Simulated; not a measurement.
C8H20O2Si⁻, that is SiEt2(OEt)2 with one electron more. Total charge -1; doublet. Geometry PBE-D4/def2-SVP, that of the neutral singlet; atoms count from 1.

Cartesian coordinates in Å:
```
Si 0.163 -0.235 0.167
C 0.024 -1.962 0.909
C -1.105 -2.149 1.935
H 1.009 -2.237 1.349
H -0.121 -2.652 0.048
H -1.183 -3.202 2.275
H -0.952 -1.523 2.839
H -2.082 -1.856 1.501
C 1.028 1.042 1.263
C 0.337 1.319 2.607
H 1.104 1.977 0.664
H 2.079 0.715 1.425
H 0.833 2.136 3.170
H -0.725 1.609 2.465
H 0.340 0.424 3.262
O -1.416 0.235 -0.156
C -1.768 1.446 -0.817
C -3.262 1.449 -1.094
H -1.496 2.326 -0.185
H -1.196 1.544 -1.769
H -3.567 2.386 -1.603
H -3.538 0.591 -1.740
H -3.834 1.361 -0.148
O 0.941 -0.281 -1.331
C 2.301 -0.615 -1.551
C 2.593 -0.586 -3.043
H 2.976 0.098 -1.019
H 2.528 -1.630 -1.142
H 3.652 -0.845 -3.245
H 1.945 -1.308 -3.579
H 2.393 0.423 -3.457
```

Single mean-field runs in def2-TZVP are fitted with def2-universal-jkfit. The highest occupied level of the charge -1 doublet lies above zero (up to 3.10 eV). By energy differences it is unbound by 1.95 eV (vertical, against the charge 0 singlet, at PBE0-D4/def2-TZVP) and held by the finite basis.

Estimate the Mulliken populations of the heavy atoms from the PBE0/def2-TZVP orbitals of the program.


```csv
atom,charge (e),spin (α − β)
Si1,0.29,0.28
C2,0.07,-0.35
C3,-0.19,-0.17
C9,0.02,-0.31
C10,0.04,-0.41
O16,-0.35,0.00
C17,0.15,-0.18
C18,-0.20,-0.13
O24,-0.34,0.00
C25,0.18,-0.21
C26,-0.21,-0.12
```
Mulliken values depend strongly on the basis.

Where does the spin sit?

Summed by element: Si 0.28, C -1.89, H 2.61, O -0.01, of 1 unpaired in all. Largest on single atoms: C10 -0.41, C2 -0.35, C9 -0.31.

And the Mayer bond orders between heavy atoms (over 0.3)?

Si1–C2 0.65 (1.88 Å); Si1–C9 0.68 (1.89 Å); Si1–O16 1.12 (1.68 Å); Si1–O24 1.13 (1.69 Å); C2–C3 1.13 (1.54 Å); C9–C10 1.27 (1.54 Å); O16–C17 0.98 (1.42 Å); C17–C18 1.09 (1.52 Å); O24–C25 0.99 (1.42 Å); C25–C26 1.09 (1.52 Å).
